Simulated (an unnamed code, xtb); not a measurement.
One start relaxed at several levels (xtb for GFN2-xTB, else the unnamed code in def2-TZVP; correlated levels with the program's default frozen cores; the unnamed code runs unrestricted): AsH4, start shape: square pyramidal with the centre at the apex.

```xyz
5

As     0.1646     0.3488     0.3672
H     -0.1165     0.9630    -1.0557
H     -1.3967     0.1588     0.2821
H      0.0342    -1.1374     0.8722
H      1.3144    -0.3331    -0.4657
```
Charge 0, spin multiplicity 2.

The start has about C4v symmetry, which a relaxation tends to keep; saddle points are then followed down their imaginary modes, and whether a run stops on one can hang on numerical noise. Bonds are judged by distance (1.2 times the sum of covalent radii, 1.32 for bridging hydrogen, 1.5 where pieces are held stiffly; atoms across a flat four-ring of two O, N, S or halogen bridges, and doubly bridged s-block atoms, are not joined).

The multiplicity alone is fixed; the levels may sit in different spatial states.

| level | first stationary point | lowering from it (kcal/mol) | final structure | point group | As–H bonds (Å) | lowest mode (cm⁻¹) | rough cost (core-s, shared machine) |
|---|---|---|---|---|---|---|---|
| GFN2-xTB | first-order saddle, 703i cm⁻¹ | 13.1 | same bonds, four-coordinate with largest angles of 178° and 93° | C2v | 1.480 to 1.686 | 513 | - |
| HF | saddle of order 3, 1135i, 574i, 574i cm⁻¹ | 29.5 | same bonds, four-coordinate with largest angles of 170° and 99° | C2v | 1.501 to 1.649 | 717 | 40 |
| MP2 | first-order saddle, 1034i cm⁻¹ | 23.8 | same bonds, four-coordinate with largest angles of 173° and 97° | C2v | 1.499 to 1.635 | 690 | 100 |
| CCSD(T) | first-order saddle, 983i cm⁻¹ | 23.1 | same bonds, four-coordinate with largest angles of 173° and 97° | C2v | (withheld) | (withheld) | 1000 |

Q: Estimate the withheld CCSD(T) entries.

A: 
- CCSD(T), As–H bonds (Å): 1.509 to 1.650
- CCSD(T), lowest mode (cm⁻¹): 667

GFN2-xTB: This xTB method has no spin polarisation; the multiplicity only sets the occupations.
HF: At the end point <S²> = 0.79.
MP2: At the end point <S²> of the reference = 0.79.
CCSD(T): At the end point <S²> of the reference = 0.80.
